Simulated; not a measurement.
Results of a calculation; reference values are marked as such.
Valence configurations of Th IV (all share [Rn]). Level of theory: scalar-relativistic Kohn-Sham, PBE, spin-polarised, spherical densities, finite nucleus; open shells are filled with parallel spins first (spin-orbit coupling, left out, can overturn this in heavy ions); Fermi nuclear charge, rms radius 5.7848 fm (a radial shooting solver on a logarithmic mesh with Libxc functionals). Energies are relative to 5f1; eigenvalues in eV for spin up.

valence      E (eV)  moment (Bohr magnetons)    e(5f)    e(6d)    e(7p)    e(7s)
5f1           0.000                        1  -22.956        -        -        -
5f0.5 7p0.5   4.079                        1  -25.844        -  -16.830        -
7s1           3.255                        1        -        -        -  -23.132
6d1           2.094                        1        -  -23.217        -        -
7p1           9.068                        1        -        -  -17.989        -
7s0.5 7p0.5   6.176                        1        -        -  -17.607  -23.429

NIST lists [Rn] 5f1 as the ground configuration; this level of theory agrees among the configurations tried. The energies are those of spherical high-spin densities, not of single terms.

Run times: 6 timed runs behind this took 0.41 to 0.43 s of wall time each (median 0.41 s), on one thread (processor not recorded).
